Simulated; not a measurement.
Z-matrix (Å, degrees):
```
Si
O 1 1.6675
Si 2 1.6574 1 148.03
O 3 1.6611 2 110.05 1 -58.76
Si 4 1.6601 3 148.11 2 61.57
O 5 1.6604 4 109.96 3 -61.79
O 5 1.6609 4 109.83 3 59.18
Si 7 1.6604 5 147.73 4 -60.45
O 8 1.6604 7 109.87 5 -59.93
O 8 1.6605 9 109.84 7 -120.95
Si 9 1.6608 8 147.79 7 60.07
O 11 1.6602 9 109.84 8 60.58
O 11 1.6603 12 109.96 9 120.98
Si 10 1.6610 8 147.37 9 60.54
O 14 1.6601 10 109.83 8 -60.36
O 14 1.6603 15 109.98 12 -96.92
Si 12 1.6613 11 147.74 13 61.00
O 17 1.6576 12 110.03 11 -61.27
Si 13 1.6616 11 147.10 12 -59.91
O 19 1.6561 13 109.99 11 59.19
H 8 1.4801 9 109.10 11 179.61
H 14 1.4801 15 109.11 17 -179.89
H 5 1.4801 4 109.11 3 178.68
H 11 1.4801 12 109.07 17 -179.45
H 19 1.4806 20 109.30 1 -179.13
H 3 1.4806 2 109.15 1 -178.30
H 17 1.4806 18 109.14 1 -179.69
C 1 1.8653 2 110.23 3 177.32
H 28 1.1136 1 104.94 2 62.58
C 28 1.5377 29 108.79 1 118.70
H 30 1.1084 28 111.78 29 -57.49
H 30 1.1100 31 107.60 28 122.15
H 30 1.1102 31 107.91 32 115.64
C 28 1.5380 29 108.76 30 122.87
H 34 1.1086 28 111.81 29 57.61
H 34 1.1098 35 107.60 28 -122.10
H 34 1.1102 35 107.86 36 -115.67
```
Charge 0, multiplicity 1.

Problem. What is the computed dipole moment, HOMO, LUMO, HOMO–LUMO gap and total energy (unnamed code with PBE0-D3(BJ)/def2-SVP // PBE-D3(BJ)/def2-SVP)?

Solution. 
```
Item                  Value
-------------  ------------
dipole moment        1.12 D
HOMO               -8.46 eV
LUMO                0.54 eV
HOMO–LUMO gap       8.99 eV
total energy   -90861.40 eV
```
